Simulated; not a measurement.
CH8GeO2Si (`[CH3][Ge]([OH])([OH])[SiH3]`), relaxed with RKS PBE0-D4/def2-TZVP in the Gaussian-basis code of the program from a GFN2-xTB geometry. The force threshold is 0.005 eV/Å; the program also tests the step.

Total charge 0; spin multiplicity 1.

Start:

```xyz
13

C     0.220   -1.921   -0.063
Ge   -0.335    0.002    0.162
O    -2.003    0.153   -0.393
O    -0.574    0.255    1.919
Si    0.846    1.779   -0.857
H     0.082   -2.225   -1.094
H     1.264   -2.064    0.200
H    -0.389   -2.559    0.572
H    -2.649   -0.010    0.291
H     0.189    0.136    2.478
H     0.807    2.981   -0.022
H     2.253    1.397   -1.020
H     0.289    2.076   -2.173
```

(1) By how much does the energy fall, and how many steps does the optimiser take? (An estimate is asked.)

(2) Which bonds change most? (Estimate.)

(3) Give the relaxed structure. (Estimate.)

Answers

(1) Computed: 18.89 kJ/mol, in 28 steps, 5 of them rejected.

(2) Computed: C1–Ge2 from 2.014 to 1.940 Å; Si5–H13 from 1.460 to 1.487 Å; Ge2–Si5 from 2.364 to 2.389 Å; Ge2–O3 from 1.764 to 1.788 Å.

(3) Computed: 
```xyz
13

C     0.229   -1.891   -0.177
Ge   -0.266   -0.073    0.283
O    -2.039   -0.062    0.046
O     0.070    0.277    2.004
Si    0.792    1.731   -0.873
H     0.032   -2.078   -1.234
H     1.287   -2.061    0.025
H    -0.367   -2.587    0.416
H    -2.435    0.781    0.280
H    -0.328   -0.369    2.594
H     0.133    3.010   -0.502
H     2.235    1.796   -0.523
H     0.657    1.525   -2.339
```

Wall time of a run on this molecule (13 atoms): PBE0-D4/def2-TZVP relaxation, 54 s. It ran on one NVIDIA H100 GPU, with 2 threads of AMD EPYC 7R13. The host and GPU were shared, and the program was a development build.
